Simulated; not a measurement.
Results at the PBE0-D4/def2-TZVP geometry: size of the dipole moment (B3LYP/def2-TZVPP) 2.55 D; HOMO energy (PBE0/def2-TZVPP) -7.47 eV; HOMO–LUMO gap (PBE0/def2-TZVPP) 6.17 eV.

Each molecule was computed in one conformer, which needn't be the lowest.

(1) Which molecule gave them?
A. `O=C(/C=C(\O)c1ccccc1)C(F)(F)F`
B. `C=C(C)C(=O)O`
C. `C=CC(=O)OC`
D. `CC(=O)CC=O`

## Answers

(1) D. The others give `C=CC(=O)OC`: 1.60, -8.09, 6.73; `C=C(C)C(=O)O`: 1.86, -7.87, 6.57; `O=C(/C=C(\O)c1ccccc1)C(F)(F)F`: 7.37, -7.28, 5.02.

B3LYP here is the variant with VWN-RPA as its local correlation; programs differ in this.

Wall times of runs on species here: PBE0-D4/def2-TZVP vibrational analysis (3 runs), 1.8 to 2.8 min each. They ran on 4 threads of Arm Neoverse V2 or Intel Xeon 6975P-C. Shared hosts; development build.
